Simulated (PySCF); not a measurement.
The aim was a calculation of HClGeO (SMILES [OH][Ge][Cl]), singlet, at a GFN2-xTB geometry with HF/def2-SVP, IEF-PCM(water) (PySCF).

PySCF was given this input:
```python
from pyscf import gto, scf, solvent

mol = gto.M(
    atom='''
Ge    0.02009740   -0.30254719    0.58220443
Cl    0.36825682    1.33830141   -0.76305111
O    -0.73002257   -1.35422463   -0.64464306
H    -1.06330205   -2.23581677   -0.50152847
''',
    basis='def2-svp',
    verbose=4,
)

mf = scf.RHF(mol)
mf = mf.PCM()
mf.with_solvent.method = 'IEF-PCM'
mf.with_solvent.eps = 1.78
mf.kernel()
```

The log (banner, timings and long lists left out):

```
PySCF version 2.14.0

[INPUT] verbose = 4
[INPUT] num. atoms = 4
[INPUT] num. electrons = 58
[INPUT] charge = 0
[INPUT] spin (= nelec alpha-beta = 2S) = 0
[INPUT] symmetry False subgroup None
[INPUT] Mole.unit = angstrom
[INPUT] Symbol           X                Y                Z      unit          X                Y                Z       unit  Magmom
[INPUT]  1 Ge     0.020097400000  -0.302547190000   0.582204430000 AA    0.037978581816  -0.571731328857   1.100206921209 Bohr   0.0
[INPUT]  2 Cl     0.368256820000   1.338301410000  -0.763051110000 AA    0.695904533303   2.529023137019  -1.441957616945 Bohr   0.0
[INPUT]  3 O     -0.730022570000  -1.354224630000  -0.644643060000 AA   -1.379542722051  -2.559113661840  -1.218198831502 Bohr   0.0
[INPUT]  4 H     -1.063302050000  -2.235816770000  -0.501528470000 AA   -2.009349662189  -4.225081360010  -0.947751451972 Bohr   0.0

nuclear repulsion = 248.288178224632
number of shells = 29
number of NR pGTOs = 141
number of NR cGTOs = 69
basis = def2-svp
ecp = {}

******** <class 'pyscf.solvent._attach_solvent.PCMRHF'> ********
method = PCMRHF
initial guess = minao
damping factor = 0
level_shift factor = 0
DIIS = <class 'pyscf.scf.diis.CDIIS'>
diis_start_cycle = 1
diis_space = 8
diis_damp = 0
SCF conv_tol = 1e-09
SCF conv_tol_grad = None
SCF max_cycles = 50
direct_scf = True
direct_scf_tol = 1e-13
******** <class 'pyscf.solvent.pcm.PCM'> (In testing) ********

WARN: PCM is an experimental feature. It is still in testing.
Features and APIs may be changed in the future.

lebedev_order = 29 (302 grids per sphere)
eps = 1.78
frozen = False
Set gradient conv threshold to 3.16228e-05
Initial guess from minao.
PCM E_diel = -0.000144056639285093
Solvent Energy = -0.000144056639285093
init E= -2609.21238829373
  HOMO = -0.274498250166999  LUMO = -0.017178999578265  gap/eV = 7.00201
PCM E_diel = -0.0079616380286319
Solvent Energy = -0.0079616380286319
cycle= 1 E= -2609.82981460174  delta_E= -0.617  |g|= 0.57  |ddm|= 1.95
  HOMO = -0.35905961500641  LUMO = 0.0176263615258065  gap/eV = 10.25015
PCM E_diel = -0.00286861940905257
Solvent Energy = -0.00286861940905257
cycle= 2 E= -2609.87816777063  delta_E= -0.0484  |g|= 0.389  |ddm|= 0.78
  HOMO = -0.373287164285782  LUMO = 0.0314778427513742  gap/eV = 11.01422
PCM E_diel = -0.00365797130689586
Solvent Energy = -0.00365797130689586
cycle= 3 E= -2609.90625515005  delta_E= -0.0281  |g|= 0.0416  |ddm|= 0.277
  HOMO = -0.370014728496781  LUMO = 0.0385084042944985  gap/eV = 11.11648
PCM E_diel = -0.00366923990206942
Solvent Energy = -0.00366923990206942
cycle= 4 E= -2609.90699757803  delta_E= -0.000742  |g|= 0.0138  |ddm|= 0.0891
  HOMO = -0.37030257906856  LUMO = 0.0381228079884695  gap/eV = 11.11382
PCM E_diel = -0.00361118276850504
Solvent Energy = -0.00361118276850504
cycle= 5 E= -2609.90712199058  delta_E= -0.000124  |g|= 0.0043  |ddm|= 0.0391
  HOMO = -0.370169834737823  LUMO = 0.0381921226069206  gap/eV = 11.11209
PCM E_diel = -0.00360310342655521
Solvent Energy = -0.00360310342655521
cycle= 6 E= -2609.90713770777  delta_E= -1.57e-05  |g|= 0.00168  |ddm|= 0.016
  HOMO = -0.370194816868351  LUMO = 0.0380942866772074  gap/eV = 11.11011
PCM E_diel = -0.00360037226416127
Solvent Energy = -0.00360037226416127
cycle= 7 E= -2609.90713968687  delta_E= -1.98e-06  |g|= 0.000506  |ddm|= 0.00525
  HOMO = -0.370129635238975  LUMO = 0.0381195438380315  gap/eV = 11.10903
PCM E_diel = -0.00359935165356469
Solvent Energy = -0.00359935165356469
cycle= 8 E= -2609.90713985515  delta_E= -1.68e-07  |g|= 0.000111  |ddm|= 0.00144
  HOMO = -0.370111541171907  LUMO = 0.0381289961382958  gap/eV = 11.10879
PCM E_diel = -0.0035992612157845
Solvent Energy = -0.0035992612157845
cycle= 9 E= -2609.90713986659  delta_E= -1.14e-08  |g|= 2.76e-05  |ddm|= 0.000297
  HOMO = -0.370108123630913  LUMO = 0.0381283027841119  gap/eV = 11.10868
PCM E_diel = -0.00359928992500239
Solvent Energy = -0.00359928992500239
cycle= 10 E= -2609.90713986727  delta_E= -6.82e-10  |g|= 6.62e-06  |ddm|= 6.67e-05
  HOMO = -0.370108728408006  LUMO = 0.0381274550025559  gap/eV = 11.10867
PCM E_diel = -0.00359929382081751
Solvent Energy = -0.00359929382081751
Extra cycle  E= -2609.90713986728  delta_E= -4.09e-12  |g|= 3.09e-06  |ddm|= 1.08e-05
converged SCF energy = -2609.90713986728
```

Q: What went wrong, and how is it mended?

A: The optical dielectric constant of water was typed for the static one. The run ends without an error, but with the wrong result: -2609.90714 Eh against -2609.91458 Eh for the correct input (4.67 kcal/mol). Mend: 78.3553.
```diff
 mf.with_solvent.method = 'IEF-PCM'
-mf.with_solvent.eps = 1.78
+mf.with_solvent.eps = 78.3553
 mf.kernel()
```
